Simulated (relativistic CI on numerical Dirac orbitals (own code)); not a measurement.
# Rn XXI: computed level list

Method of calculation: Dirac-Coulomb-Breit CI, separate exchange-only KLI orbitals for each configuration, a model potential for QED, unscaled Slater integrals (own radial code, finite nucleus).

Configurations in the expansion (outside the closed core [Kr] 4d10): 4f¹⁴5s²5p⁴, 4f¹⁴5s5p⁵, 4f¹⁴5s²5p³5d, 4f¹⁴5p⁶, 4f¹⁴5s5p⁴5d, 4f¹⁴5s²5p³5f, 4f¹³5s²5p⁵, 4f¹⁴5s5p⁴5f, 4f¹⁴5s²5p³5g, 4f¹⁴5s²5p³6s, 4f¹⁴5p⁵5d, 4f¹⁴5s5p³5d², 4f¹⁴5s5p⁴5g, 4f¹⁴5s²5p²5d5f, 4f¹⁴5s²5p³6p, 4f¹³5s²5p⁴5d, 4f¹⁴5p⁵6s, 4f¹⁴5s5p⁴6s, 4f¹⁴5s²5p³6d, 4f¹⁴5s5p³5d6s, 4f¹⁴5s²5p²5f6s, 4f¹⁴5s²5p²5d², 4f¹⁴5s²5p5d³, 4f¹⁴5s5p²5d³, 4f¹⁴5s²5p5d²5f, 4f¹⁴5s5p²5d²5f, 4f¹⁴5p⁴5d², 4f¹⁴5p³5d³, 4f¹⁴5p³5d²5f, 4f¹³5p⁵5d², 4f¹⁴5s²5p²5d6s, 4f¹⁴5s²5p5d²6s, 4f¹⁴5s5p²5d²6s, 4f¹⁴5s²5p5d5f6s, 4f¹⁴5s5p²5d5f6s, 4f¹⁴5p⁵5f, 4f¹³5p⁶5f, 4f¹⁴5s²5p²6s², 4f¹⁴5s²5p5d6s², 4f¹⁴5s5p²5d6s², 4f¹⁴5s²5p5f6s², 4f¹⁴5s5p²5f6s². Double excitations out of closed p, d and f shells are left out; levels of such configurations are missing from the list, as are those of other unlisted configurations, and high levels can miss mixing partners. These lack a partner that the ground configuration has and come out too high: 4f¹³5s²5p⁴5d, 4f¹⁴5s²5p³5g, 4f¹⁴5s5p⁴5g, 4f¹⁴5s²5p³6p, 4f¹⁴5s²5p³6d.

The lowest level is 4f¹⁴5s²5p⁴ ³P2, with 70 % of that term; Hund's rules for 4f¹⁴5s²5p⁴ give ³P with J = 2, in agreement.

| No. | Configuration | Term | J | E (cm⁻¹) | % | Lifetime (s) | jj configuration (%) |
| --- | --- | --- | --- | --- | --- | --- | --- |
| 1 | 4f¹⁴5s²5p⁴ | ³P | 2 | 0 | 70 |  | 5p3/2^2 (99) |
| 2 | 4f¹⁴5s²5p⁴ | ¹S | 0 | 39703 | 60 | 2.49e-01 | 5p3/2^2 (98) |
| 3 | 4f¹⁴5s²5p⁴ | ³P | 1 | 317206 | 99 | 1.52e-06 | 5p1/2 5p3/2^3 (99) |
| 4 | 4f¹⁴5s²5p⁴ | ¹D | 2 | 337348 | 69 | 2.72e-06 | 5p1/2 5p3/2^3 (98) |
| 5 | 4f¹⁴5s²5p³5d | ³F° | 2 | 660331 | 29 | 2.72e-10 | 5p3/2 5d3/2 (95) |
| 6 | 4f¹⁴5s²5p³5d | ⁵D° | 1 | 668934 | 27 | 1.81e-10 | 5p3/2 5d3/2 (91) |
| 7 | 4f¹⁴5s²5p⁴ | ³P | 0 | 671337 | 60 | 6.39e-07 | 5p3/2^4 (98) |
| 8 | 4f¹⁴5s²5p³5d | ³P° | 0 | 672811 | 56 | 2.24e-08 | 5p3/2 5d3/2 (97) |
| 9 | 4f¹⁴5s²5p³5d | ³F° | 3 | 675939 | 28 | 6.68e-09 | 5p3/2 5d3/2 (90) |
| 10 | 4f¹⁴5s5p⁵ | ³P° | 2 | 708738 | 37 | 2.35e-10 | 5p3/2 5d5/2 (59) |
| 11 | 4f¹⁴5s²5p³5d | ³F° | 4 | 724445 | 46 | 4.03e-04 | 5p3/2 5d5/2 (98) |
| 12 | 4f¹⁴5s²5p³5d | ³D° | 3 | 784224 | 32 | 4.25e-12 | 5p3/2 5d5/2 (85) |
| 13 | 4f¹⁴5s²5p³5d | ³P° | 1 | 786078 | 30 | 8.02e-12 | 5p3/2 5d5/2 (68) |
| 14 | 4f¹⁴5s5p⁵ | ³P° | 2 | 793126 | 51 | 5.11e-12 | 5s 5p3/2^3 (51) |
| 15 | 4f¹⁴5s²5p³5d | ³D° | 1 | 835797 | 31 | 4.01e-12 | 5s 5p3/2^3 (53) |
| 16 | 4f¹⁴5s²5p³5d | ⁵D° | 0 | 958114 | 45 | 2.81e-10 | 5p1/2 5p3/2^2 5d3/2 (91) |
| 17 | 4f¹⁴5s²5p³5d | ³D° | 1 | 959312 | 47 | 4.70e-11 | 5p1/2 5p3/2^2 5d3/2 (93) |
| 18 | 4f¹⁴5s²5p³5d | ³F° | 2 | 960734 | 44 | 1.81e-10 | 5p1/2 5p3/2^2 5d3/2 (96) |
| 19 | 4f¹⁴5s²5p³5d | ³F° | 3 | 975636 | 38 | 1.27e-10 | 5p1/2 5p3/2^2 5d3/2 (91) |
| 20 | 4f¹⁴5s²5p³5d | ³G° | 4 | 995910 | 53 | 7.94e-06 | 5p1/2 5p3/2^2 5d3/2 (96) |
| 21 | 4f¹⁴5s²5p³5d | ³D° | 3 | 1016212 | 59 | 7.43e-11 | 5p1/2 5p3/2^2 5d5/2 (96) |
| 22 | 4f¹⁴5s²5p³5d | ³F° | 2 | 1019353 | 59 | 2.01e-11 | 5p1/2 5p3/2^2 5d3/2 (91) |
| 23 | 4f¹⁴5s²5p³5d | ⁵D° | 4 | 1019573 | 49 | 2.08e-06 | 5p1/2 5p3/2^2 5d5/2 (97) |
| 24 | 4f¹⁴5s²5p³5d | ¹S° | 0 | 1022919 | 35 | 2.35e-09 | 5p1/2 5p3/2^2 5d5/2 (64) |
| 25 | 4f¹⁴5s²5p³5d | ³D° | 1 | 1028301 | 35 | 2.18e-10 | 5p1/2 5p3/2^2 5d5/2 (78) |
| 26 | 4f¹⁴5s²5p³5d | ³F° | 4 | 1044042 | 67 | 7.94e-06 | 5p1/2 5p3/2^2 5d5/2 (96) |
| 27 | 4f¹⁴5s²5p³5d | ³G° | 5 | 1050800 | 99 | 7.97e-06 | 5p1/2 5p3/2^2 5d5/2 (99) |
| 28 | 4f¹⁴5s²5p³5d | ³P° | 2 | 1057992 | 42 | 1.23e-12 | 5p1/2 5p3/2^2 5d3/2 (82) |
| 29 | 4f¹⁴5s²5p³5d | ³D° | 3 | 1058890 | 52 | 1.18e-12 | 5p1/2 5p3/2^2 5d3/2 (86) |
| 30 | 4f¹⁴5s²5p³5d | ³S° | 1 | 1059164 | 43 | 1.20e-12 | 5p1/2 5p3/2^2 5d3/2 (81) |
| 31 | 4f¹⁴5s²5p³5d | ³D° | 2 | 1085893 | 48 | 9.40e-11 | 5p1/2 5p3/2^2 5d5/2 (97) |
| 32 | 4f¹⁴5s²5p³5d | ³D° | 1 | 1092972 | 33 | 1.32e-12 | 5p1/2 5p3/2^2 5d3/2 (63) |
| 33 | 4f¹⁴5s²5p³5d | ¹F° | 3 | 1099803 | 35 | 7.61e-10 | 5p1/2 5p3/2^2 5d5/2 (98) |
| 34 | 4f¹⁴5s²5p³5d | ³D° | 2 | 1116539 | 41 | 3.41e-12 | 5p1/2 5p3/2^2 5d5/2 (86) |
| 35 | 4f¹⁴5s²5p³5d | ³D° | 1 | 1127206 | 34 | 1.87e-12 | 5p1/2 5p3/2^2 5d5/2 (55) |
| 36 | 4f¹⁴5s5p⁵ | ³P° | 0 | 1129515 | 50 | 3.55e-12 | 5s 5p1/2 5p3/2^4 (50) |
| 37 | 4f¹⁴5s²5p³5d | ¹F° | 3 | 1136956 | 46 | 2.83e-12 | 5p1/2 5p3/2^2 5d5/2 (81) |
| 38 | 4f¹⁴5s²5p³5d | ¹D° | 2 | 1154415 | 39 | 1.60e-12 | 5p1/2 5p3/2^2 5d5/2 (87) |
| 39 | 4f¹³5s²5p⁵ | ³F | 4 | 1178768 | 77 | 5.54e-08 | 4f7/2^7 5p3/2^3 (99) |
| 40 | 4f¹⁴5s5p⁵ | ¹P° | 1 | 1179104 | 32 | 1.77e-12 | 5s 5p1/2 5p3/2^4 (56) |
| 41 | 4f¹³5s²5p⁵ | ¹F | 3 | 1181453 | 49 | 4.17e-08 | 4f7/2^7 5p3/2^3 (99) |
| 42 | 4f¹³5s²5p⁵ | ³G | 5 | 1188410 | 100 | 3.26e-06 | 4f7/2^7 5p3/2^3 (100) |
| 43 | 4f¹³5s²5p⁵ | ¹D | 2 | 1204953 | 57 | 2.01e-08 | 4f7/2^7 5p3/2^3 (100) |
| 44 | 4f¹³5s²5p⁵ | ³F | 3 | 1232267 | 55 | 3.13e-08 | 4f5/2^5 4f7/2^8 5p3/2^3 (99) |
| 45 | 4f¹³5s²5p⁵ | ³F | 2 | 1242248 | 53 | 1.51e-08 | 4f5/2^5 4f7/2^8 5p3/2^3 (99) |
| 46 | 4f¹³5s²5p⁵ | ³G | 4 | 1251543 | 52 | 1.42e-07 | 4f5/2^5 4f7/2^8 5p3/2^3 (99) |
| 47 | 4f¹³5s²5p⁵ | ³D | 1 | 1255987 | 100 | 9.89e-09 | 4f5/2^5 4f7/2^8 5p3/2^3 (100) |
| 48 | 4f¹⁴5s²5p²5d² | ³F | 2 | 1338881 | 35 | 1.08e-10 | 5p1/2^2 5d3/2^2 (89) |
| 49 | 4f¹⁴5s²5p³5d | ³P° | 0 | 1361913 | 70 | 1.14e-12 | 5p3/2^3 5d3/2 (86) |
| 50 | 4f¹⁴5s²5p²5d² | ³P | 0 | 1368876 | 46 | 1.72e-10 | 5p1/2^2 5d3/2^2 (75) |
| 51 | 4f¹⁴5s²5p³5d | ³P° | 1 | 1369485 | 37 | 1.36e-12 | 5p3/2^3 5d3/2 (82) |
| 52 | 4f¹⁴5s5p⁴5d | ⁵D | 2 | 1376109 | 33 | 8.86e-11 | 5s 5p3/2^2 5d3/2 (79) |
| 53 | 4f¹⁴5s²5p³5d | ³F° | 4 | 1376292 | 54 | 8.74e-07 | 5p3/2^3 5d5/2 (97) |
| 54 | 4f¹⁴5s5p⁴5d | ⁵D | 3 | 1376729 | 34 | 1.20e-10 | 5s 5p3/2^2 5d3/2 (60) |
| 55 | 4f¹⁴5s5p⁴5d | ⁵P | 1 | 1379977 | 30 | 6.44e-11 | 5s 5p3/2^2 5d3/2 (73) |
| 56 | 4f¹⁴5s²5p³5d | ³D° | 2 | 1381005 | 35 | 3.07e-12 | 5p3/2^3 5d5/2 (49) |
| 57 | 4f¹⁴5s²5p³5d | ¹F° | 3 | 1383869 | 38 | 1.34e-12 | 5p3/2^3 5d3/2 (90) |
| 58 | 4f¹⁴5s²5p³5d | ¹D° | 2 | 1389833 | 35 | 3.04e-12 | 5p3/2^3 5d5/2 (49) |
| 59 | 4f¹⁴5s5p⁴5d | ⁵F | 4 | 1392231 | 25 | 1.47e-10 | 5s 5p3/2^2 5d3/2 (56) |
| 60 | 4f¹⁴5s²5p³5d | ³D° | 3 | 1409775 | 48 | 1.21e-10 | 5p3/2^3 5d5/2 (96) |
| 61 | 4f¹⁴5s²5p²5d² | ⁵G | 3 | 1433442 | 20 | 9.33e-12 | 5p1/2^2 5d3/2 5d5/2 (61) |
| 62 | 4f¹⁴5s5p⁴5d | ³F | 4 | 1433809 | 30 | 9.48e-11 | 5s 5p3/2^2 5d5/2 (56) |
| 63 | 4f¹⁴5s²5p²5d² | ³P | 2 | 1440530 | 15 | 8.55e-12 | 5p1/2^2 5d3/2 5d5/2 (65) |
| 64 | 4f¹⁴5s5p⁴5d | ³D | 1 | 1443320 | 53 | 9.88e-12 | 5s 5p3/2^2 5d3/2 (60) |
| 65 | 4f¹⁴5s5p⁴5d | ³F | 4 | 1444015 | 18 | 1.98e-11 | 5p1/2^2 5d3/2 5d5/2 (39) |
| 66 | 4f¹⁴5s5p⁴5d | ⁵F | 5 | 1444361 | 69 | 6.50e-11 | 5s 5p3/2^2 5d5/2 (91) |
| 67 | 4f¹⁴5s5p⁴5d | ³P | 0 | 1447873 | 51 | 2.87e-11 | 5s 5p3/2^2 5d5/2 (69) |
| 68 | 4f¹⁴5s5p⁴5d | ³G | 3 | 1456835 | 25 | 1.56e-11 | 5s 5p3/2^2 5d3/2 (61) |
| 69 | 4f¹⁴5s5p⁴5d | ³D | 1 | 1465546 | 27 | 1.07e-11 | 5s 5p3/2^2 5d3/2 (56) |
| 70 | 4f¹⁴5s5p⁴5d | ³D | 2 | 1466262 | 37 | 2.90e-11 | 5s 5p3/2^2 5d3/2 (63) |

Energies count from the lowest computed level; ° marks odd parity; lifetimes are radiative, by E1, M1, E2, M2, E3 decay to levels of this space only. Filled j subshells are mostly left out of the jj labels.

The mean weight of the leading LS term, summed over parents, in these 70 levels is 47 %, and that of the leading jj configuration (from the same eigenvectors) 81 %, so jj coupling describes them better and the LS labels are nominal.

At this charge energies of transitions that change n are usually good to better than 1 %, and those within a shell (Δn = 0) to a few per cent.

LS names give the leading component of a level, which can be under half, so a name can repeat, a term be missing and a line seem to break the LS rules.

The run behind this took 18 s on one thread of Arm Neoverse V1. The host was shared, so the time is rough.
